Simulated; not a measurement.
The numbers below are computed, except where a source is named.
Q: Species: Cn. Configuration: [Rn] 5f14 6d10 7s2 (a chosen configuration; the ground configuration is not known). Code: a radial shooting solver on a logarithmic mesh with Libxc functionals. Model: non-relativistic Kohn-Sham, exchange-only PBE, spin-polarised, spherical densities, point nucleus; relativity is left out, which matters for an element this heavy. Some entries of the table are withheld. Estimate them.

| orbital | occ. | eigenvalue (eV) | <1/r> (bohr^-1) |
|---|---|---|---|
| 1s | 2 | -151138.0 | 111.4 |
| 2s | 2 | (1) | 26.64 |
| 2p | 6 | -26568.69 | 26.70 |
| 3s | 2 | -7347.831 | 10.68 |
| 3p | 6 | -6981.810 | 10.65 |
| 3d | 10 | -6297.366 | 10.63 |
| 4s | 2 | -2068.604 | 5.026 |
| 4p | 6 | -1888.053 | 4.961 |
| 4d | 10 | -1548.454 | 4.839 |
| 4f | 14 | -1069.614 | 4.663 |
| 5s | 2 | -502.0206 | 2.483 |
| 5p | 6 | -422.9106 | 2.402 |
| 5d | 10 | -279.0067 | 2.228 |
| 5f | 14 | -94.7084 | 1.896 |
| 6s | 2 | -77.5519 | 1.122 |
| 6p | 6 | -51.4909 | (2) |
| 6d | 10 | -11.3017 | 0.7744 |
| 7s | 2 | -4.2234 | 0.3573 |

A: 
(1) 2s eigenvalue (eV): -27285.04
(2) 6p <1/r> (bohr^-1): 1.026

Cost: the run behind this took 0.52 s on one thread (processor not recorded).
